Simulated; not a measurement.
Species: Cf LXXXIX. Configuration: [Ne] (the NIST ground configuration). All-electron calculation, Dirac Kohn-Sham, LB94 model potential, spin-unpolarised, spherical densities, finite nucleus; Fermi nuclear charge, rms radius 5.84 fm (estimated from 0.836 A^(1/3) + 0.57 fm). Program: a radial shooting solver on a logarithmic mesh with Libxc functionals.

Unscreened Slater integrals over Kohn-Sham orbitals (cm^-1). Large and small components are both included.

\begin{tabular}{lr}
integral & value \\ \hline
F0(2p3/2,2p3/2) & 3913100 \\
F2(2p3/2,2p3/2) & 1857100 \\
F0(2p3/2,2p1/2) & 4340500 \\
G2(2p3/2,2p1/2) & 1730600 \\
F0(2p3/2,2s1/2) & 3901900 \\
G1(2p3/2,2s1/2) & 2213600 \\
F0(2p3/2,1s1/2) & 5351400 \\
G1(2p3/2,1s1/2) & 825890 \\
F0(2p1/2,2p1/2) & 5012700 \\
F0(2p1/2,2s1/2) & 4351000 \\
G1(2p1/2,2s1/2) & 2087000 \\
F0(2p1/2,1s1/2) & 7114400 \\
G1(2p1/2,1s1/2) & 1075400 \\
F0(2s1/2,2s1/2) & 3966400 \\
F0(2s1/2,1s1/2) & 5894800 \\
G0(2s1/2,1s1/2) & 824560 \\
F0(1s1/2,1s1/2) & 1.7128e+07 \\
\end{tabular}

The run behind this took 0.05 s of wall time on one thread (processor not recorded).
